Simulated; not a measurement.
Hs1.5+, 106.5 electrons, occupied as [Rn] 5f14 6d(up 3, down 3) 7s(up 0.5, down 0) (fractional occupations, a model configuration). Calculated with a radial shooting solver on a logarithmic mesh with Libxc functionals: scalar-relativistic Kohn-Sham, PBE, spin-polarised, spherical densities, point nucleus.

Unscreened Slater integrals over Kohn-Sham orbitals (cm^-1). They are taken over the spin-up orbitals.

F0(6d,6d): 101320
F2(6d,6d): 53379
F4(6d,6d): 35436
F0(6d,7s): 85377
G2(6d,7s): 32246
F0(6d,5f): 127960
F2(6d,5f): 36615
F4(6d,5f): 18006
G1(6d,5f): 13528
G3(6d,5f): 11622
G5(6d,5f): 9213.4
F0(6d,6p): 118580
F2(6d,6p): 56328
G1(6d,6p): 61825
G3(6d,6p): 38756
F0(7s,7s): 76945
F0(7s,5f): 97879
G3(7s,5f): 4384.0
F0(7s,6p): 93257
G1(7s,6p): 10970
F0(5f,5f): 247580
F2(5f,5f): 125410
F4(5f,5f): 83193
F6(5f,5f): 61642
F0(5f,6p): 178530
F2(5f,6p): 72934
G2(5f,6p): 37842
G4(5f,6p): 29533
F0(6p,6p): 152640
F2(6p,6p): 83579

Derived for the open shells (J is the average intra-shell exchange parameter used in DFT+U). 6d: Racah B = F2/49 - 5 F4/441 = 687.6 cm^-1, C = 35 F4/441 = 2812 cm^-1, C/B = 4.09, F4/F2 = 0.664, J = (F2 + F4)/14 = 6344 cm^-1.

Timing: the calculation behind this needed 0.45 s (wall time) on one thread (processor not recorded).
